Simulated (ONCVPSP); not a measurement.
Pseudopotential generation for zirconium (Zr): ONCV, PBEsol, scalar-relativistic.

zirconium, optimised norm-conserving Vanderbilt (ONCV), made with ONCVPSP 4.0.1 (PBEsol, scalar-relativistic). Core [Kr], reference 4d2 5s2. Waves: 5s: rc 2.45 bohr, ncon 4, nbas 7, qcut 2.3 1/bohr, 1 projector; p scattering state at 0.28 Ha: rc 2.45 bohr, ncon 3, nbas 6, qcut 3.1 1/bohr, 2 projectors, debl 2.8 Ha; 4d: rc 2.20 bohr, ncon 4, nbas 8, qcut 8.4 1/bohr, 2 projectors, debl 2 Ha. Local part: polynomial inside 1.90 bohr (lpopt 5, dvloc0 0 Ha). Core correction: Teter function, fcfact 3.25, rcfact 1.25.

All-electron outer shells of the reference configuration (PBEsol, scalar-relativistic, ld1.x):

```json
{"shell": "4p", "level (eV)": "-32.43", "outermost node (bohr)": "0.56", "outermost maximum (bohr)": "1.17"}
{"shell": "5s", "level (eV)": "-4.46", "outermost node (bohr)": "1.47", "outermost maximum (bohr)": "3.15"}
{"shell": "4d", "level (eV)": "-3.61", "outermost node (bohr)": "0.58", "outermost maximum (bohr)": "1.61"}
```

Task: Does this generation succeed?

Result: No. ONCVPSP 4.0.1 stopped with "optimize: ERROR ps0norm > uunorm, code will stop": the continuity conditions at rc already need more norm inside rc than the all-electron wave has, so norm conservation cannot be met. It happened in the s channel.

The ONCVPSP run behind this lasted 0.53 s of wall time on one thread (processor not recorded).
